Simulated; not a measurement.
Values are calculated unless marked as measured or tabulated.
Species: the astatine ion At71+. Configuration: [Ne] 3s2 3p2 (the NIST ground configuration).

Level of theory: non-relativistic Kohn-Sham, LB94 model potential, spin-polarised, spherical densities, point nucleus; open shells are filled with parallel spins first (spin-orbit coupling, left out, can overturn this in heavy ions); relativity is left out, which matters for an element this heavy (a radial shooting solver on a logarithmic mesh with Libxc functionals).

Energy parts (hartree):
kinetic: 15010.6056
electron-nucleus: -31035.8466
Hartree: 1187.0405
(The LB94 potential has no energy functional, so no total or exchange-correlation energy is given.)

Orbitals (lengths in bohr, moments of r in powers of bohr):
| orbital | occ. | eigenvalue (hartree) | <r> | <1/r> |
|---|---|---|---|---|
| 1s down | 1 | -3367.463 | 0.01778 | 84.51 |
| 1s up | 1 | -3367.458 | 0.01778 | 84.50 |
| 2s up | 1 | -753.7802 | 0.07370 | 20.23 |
| 2s down | 1 | -753.7785 | 0.07373 | 20.21 |
| 2p up | 3 | -737.8858 | 0.06215 | 20.23 |
| 2p down | 3 | -737.6837 | 0.06219 | 20.22 |
| 3s up | 1 | -315.9808 | 0.1723 | 8.594 |
| 3s down | 1 | -315.2199 | 0.1722 | 8.609 |
| 3p up | 2 | -309.9919 | 0.1620 | 8.567 |
| 3p down | 0 | -309.3743 | 0.1617 | 8.590 |
| 3d up | 0 | -301.1938 | 0.1384 | 8.476 |
| 3d down | 0 | -301.0157 | 0.1381 | 8.495 |
| 4s up | 0 | -173.3880 | 0.3124 | 4.750 |
| 4s down | 0 | -173.0318 | 0.3128 | 4.746 |

The highest occupied level is 3p up at -8435.3 eV. For comparison, the ionisation energy in NIST's Atomic Spectra Database is 9330 eV (theoretical). In exact Kohn-Sham theory the highest level is minus the ionisation energy, but local and semilocal functionals leave it too shallow, through self-interaction and a potential that decays too fast; potentials with the right tail come closer. Spin moment in Bohr magnetons: 2. The spin density at the nucleus is -6.72 e/bohr^3 (1s -17.19, 2s 37.34, 3s -26.87). Summed over all electrons, <r^2> = 0.1693 bohr^2, which gives a Langevin (diamagnetic) susceptibility term of -0.134 x 10^-6 cm^3/mol. The electron density at the nucleus is 4.425e+05 e/bohr^3. The density falls to 0.001 e/bohr^3 at r = 0.50 bohr.

The calculation behind this took 0.17 s of wall time on one thread (processor not recorded).
